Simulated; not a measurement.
`C[O][Mo](=[O])(=[O])[F]` → `[CH2]` (triplet) + `[O]=[Mo](=[O])([OH])[F]` at 298.15 K and 1 bar (formal loss of a carbene).

Program: an electronic-structure code. Geometries: PBE0-D4/def2-TZVP. ΔE: electronic, gas phase. CBS: MP2 limit from def2 TZ/QZ plus the TZ coupled-cluster correction, frozen cores. This one scheme is used for every species. Triplets are unrestricted, without spin–orbit coupling. def2 core potentials past Kr. For Mo outer-core shells are correlated without core-valence functions, which leaves a few kJ/mol of doubt a bond. One conformer a species, not always the lowest.

```json
{"species": "`C[O][Mo](=[O])(=[O])[F]`", "CCSD(T)/CBS energy (Eh)": "-433.45599", "H − E (kJ/mol)": "156.5", "S (J/(mol·K))": "376.6"}
{"species": "`[CH2]` (triplet)", "CCSD(T)/CBS energy (Eh)": "-39.09499", "H − E (kJ/mol)": "55.4", "S (J/(mol·K))": "195.3"}
{"species": "`[O]=[Mo](=[O])([OH])[F]`", "CCSD(T)/CBS energy (Eh)": "-394.21125", "H − E (kJ/mol)": "76.6", "S (J/(mol·K))": "327.8"}
```

H − E and S are ideal-gas, rigid-rotor, harmonic terms from PBE0-D4/def2-TZVP, for one conformer and one mirror image of each species, with the whole ground term of open shells counted as degenerate. 1 Eh = 2625.50 kJ/mol, R = 8.31446 J/(mol·K).

Q: By hand: ΔE, ΔH, ΔS and ΔG.

A: ΔE = (-39.09499) + (-394.21125) − (-433.45599) = 0.14975 Eh = 393.2 kJ/mol. Δ(H − E) = 55.4 + 76.6 − 156.5 = -24.5, so ΔH = 368.7 kJ/mol. ΔS = 195.3 + 327.8 − 376.6 = 146.5 J/(mol·K). ΔG = 368.7 − 298.15 × (146.5)/1000 = 325.0 kJ/mol.

Q: By hand: the equilibrium constant, and the temperature at which ΔG would vanish if ΔH and ΔS stayed fixed.

A: log₁₀ K = −ΔG/(RT ln 10) = -56.9. ΔG = 0 at ΔH/ΔS = 2517 K, far beyond where these terms or the molecules hold.

The number of gas molecules changes by +1, which sets the sign of ΔS. A doubt of 5 kJ/mol in ΔE shifts log₁₀ K by 0.9 here. Other conformers and mirror images would add mixing entropy, several J/(mol·K) or more a flexible species. Modes under 60 cm⁻¹, often nearly free rotors, make the harmonic entropy too high. A triplet takes part, so the spin changes. These are equilibria of isolated gas molecules and say nothing of rates. Largest T1 diagnostic: 0.025 (customary marks: 0.02 for closed shells, 0.045 for open ones).

Wall times of runs on species here (3 to 9 atoms): PBE0-D4/def2-TZVP relaxation (3 runs), 2.4 to 48 s each; PBE0-D4/def2-TZVP vibrational analysis (3 runs), 1.9 s to 2.7 min each. They ran on 2 to 4 threads of various AMD EPYC and Arm Neoverse processors. The hosts were shared, and the program was a development build.
